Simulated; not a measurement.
A geometry optimisation was started from the structure below. [Ga(OH)2]+, start shape: bent 90.

```xyz
5

Ga     0.2487     0.0000    -1.1371
O      1.5251     0.0000     0.1393
H      1.1933     0.0000     1.0508
O     -1.0278     0.0000     0.1393
H     -1.9393     0.0000    -0.1924
```
Charge +1, spin multiplicity 1.

### Question
Where does a relaxation with PBE/def2-TZVP, restricted take it?

### Answer
After 10 energy evaluations the energy has fallen by 48.4 kcal/mol and the intended bonds are there, in a shape that is linear. The end point (C2h): first-order saddle, 186i cm⁻¹. The lowest imaginary mode moves mainly H3, H5. The symmetry of the start probably held the run here.
Followed downhill from there, the structure relaxes by a further 0.71 kcal/mol and now the bonds are those of the previous point, in a shape that is bent, 168° (now against before: sorted bond angles differing by up to 12°). The end point (C2): minimum.

Final distances Ga1–O2 1.720 Å, Ga1–O4 1.720 Å; angles at Ga1 168°.

Bonds are judged by distance (1.2 times the sum of covalent radii, 1.32 for bridging hydrogen, 1.5 where pieces are held stiffly; atoms across a flat four-ring of two O, N, S or halogen bridges, and doubly bridged s-block atoms, are not joined).
